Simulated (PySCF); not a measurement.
Simulated characterisation data

PySCF 2.14 calculation with PBE0-D3(BJ)/def2-SVP structure, σ from GIAO-PBE0/pcSseg-1 and B3LYP/pcJ-1 coupling constants (spin–dipole term left out of most H,H and C,H couplings); no solvent, equivalent nuclei averaged, one computed conformer, no relativistic terms.

Chemical shifts δ = σref − σ; 1H (σ = 31.27 ppm) and 13C (σ = 184.41 ppm) against TMS, all at this level. Multiplet labels drop J under 1 Hz and among equivalent protons, and merge close values. Unscaled 3J(H,H) run several per cent high. Where no couplings were computed, multiplicities follow the n + 1 count of equivalent neighbours, and m marks all less simple cases (inequivalent or close neighbours, rings, F or P nearby). Shifts are as computed. Against solution values, carbons near 30 ppm lie about +2 ppm off and those near 130 ppm about +5 ppm. Of 1211 compounds with measured shifts, 218 miss one by over three times the rms of a fit or turn the order of signals round; such compounds aren't used in these exercises.

**1.** `C=CC/C=C/O[SiH2]C#C`, C7H10OSi. 1H NMR (500 MHz, computed): δ 6.44 (d, 1H), 5.80 (m, 1H), 5.35 (m, 1H), 5.22 (m, 1H), 4.91 (m, 1H), 4.89 (d, 2H), 2.64 (m, 2H), 2.51 (t, 1H). 13C{1H} NMR (computed): δ 151.5, 148.6, 122.1, 113.3, 106.0, 84.9, 37.8.

**2.** `C=CO/C=C/OC=O`, C5H6O3. 1H NMR (500 MHz, computed): δ 8.55 (d, J = 11.9 Hz, 1H), 7.83 (s, 1H), 6.67 (d, J = 11.9 Hz, 1H), 6.24 (dd, J = 14.6, 7.2 Hz, 1H), 4.81 (dd, J = 14.6, 1.3 Hz, 1H), 4.36 (dd, J = 7.2, 1.3 Hz, 1H). 13C{1H} NMR (computed): δ 161.7 (CH), 156.7 (CH), 149.9 (CH), 132.9 (CH), 96.5 (CH2).

Wall times: PBE0/pcSseg-1 NMR shielding (2 runs, 14 to 19 atoms), 31 to 99 s each; B3LYP/pcJ-1 indirect spin-spin coupling (14 atoms), 84 s. They ran on one thread of Intel Xeon at 2.7 GHz (where recorded). This isn't a like-for-like benchmark. Some hosts were shared, so the times are rough.
